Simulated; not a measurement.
The gradient vanishes at this geometry of GaH5 (point group C2v).

```xyz
6

Ga    -0.4973     0.0000     0.0000
H      0.9417     0.0000     1.0434
H      0.9417     0.0000    -1.0434
H      1.2054     0.0000     0.0000
H     -1.0886     1.4375     0.0000
H     -1.0886    -1.4375     0.0000
```
Charge 0, spin multiplicity 1.

### Question
Is this stationary point a minimum or a saddle point for Hartree-Fock/def2-TZVP, restricted? Give the evidence from the Hessian.

### Answer
First-order saddle, 1897i cm⁻¹. Modes (cm⁻¹): 1897i, 618, 725, 751, 768, 1151, 1399, 1489, 1924, 2072, 2102, 2104. The lowest imaginary mode moves mainly H4, H2, H3. Stepping along it and relaxing lowers the energy by 39.6 kcal/mol: it ends as a complex of GaH3 + H2 (closest contact Ga1···H4 3.0 Å), SMILES [GaH3].[H][H], and the point group is then Cs (very flat minimum (lowest mode 9 cm⁻¹; its symmetry is not resolved)). At the end point: Distances between the pieces and their soft modes are only loosely converged.
